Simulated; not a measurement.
`CN[SiH2]BN` and `CN[SiH2]S` differ in one atom or group.

PBE0-D4/def2-TZVP geometries, multiplicity 1. Each molecule was computed in one conformer, which needn't be the lowest.

```csv
property,`CN[SiH2]BN`
HOMO energy (B3LYP/def2-TZVPP) / eV,-6.40
HOMO–LUMO gap (ωB97M-V/def2-TZVPP) / eV,10.33
LUMO energy (PBE/def2-TZVPP) / eV,-1.40
"ideal-gas entropy at 298 K and 1 bar (rigid rotor, harmonic PBE0-D4/def2-TZVP) / J/(mol·K)",360
HOMO–LUMO gap (B3LYP/def2-TZVPP) / eV,5.73
LUMO energy (PBE0/def2-TZVPP) / eV,-0.48
```

(1) Give the same properties after the change, and the shifts. (An estimate is asked.)

Answers

(1) The calculation gave: 
```tsv
property	`CN[SiH2]S`	shift
HOMO energy (B3LYP/def2-TZVPP) / eV	-6.71	-0.31
HOMO–LUMO gap (ωB97M-V/def2-TZVPP) / eV	11.32	0.99
LUMO energy (PBE/def2-TZVPP) / eV	-0.52	0.88
ideal-gas entropy at 298 K and 1 bar (rigid rotor, harmonic PBE0-D4/def2-TZVP) / J/(mol·K)	345	-15
HOMO–LUMO gap (B3LYP/def2-TZVPP) / eV	6.85	1.12
LUMO energy (PBE0/def2-TZVPP) / eV	0.38	0.86
```

With PBE0 the HOMO falls by 0.32 eV and the LUMO rises by 0.86 eV, so the gap widens by about 1.18 eV. PBE moves the HOMO by -0.32 eV and ωB97M-V by -0.29 eV. The zero-point energy changes by -81.4 kJ/mol with -9 modes.

Positive LUMOs are unbound, so they and the gaps depend on the basis.

B3LYP here is the variant with VWN-RPA as its local correlation; programs differ in this.

Wall times of runs on species here (11 to 14 atoms): PBE0-D4/def2-TZVPP single point (2 runs), 1.9 to 2.4 s each; B97M-V/def2-TZVPP single point (2 runs), 4.6 to 5.5 s each; wB97M-V/def2-TZVPP single point (2 runs), 7 to 8 s each; PBE0-D4/def2-TZVP relaxation (2 runs), 15 to 24 s each; PBE0-D4/def2-TZVP vibrational analysis (2 runs), 96 s to 2.5 min each. They ran on 4 threads of Intel Xeon Platinum 8488C. The hosts were shared, and the program was a development build.
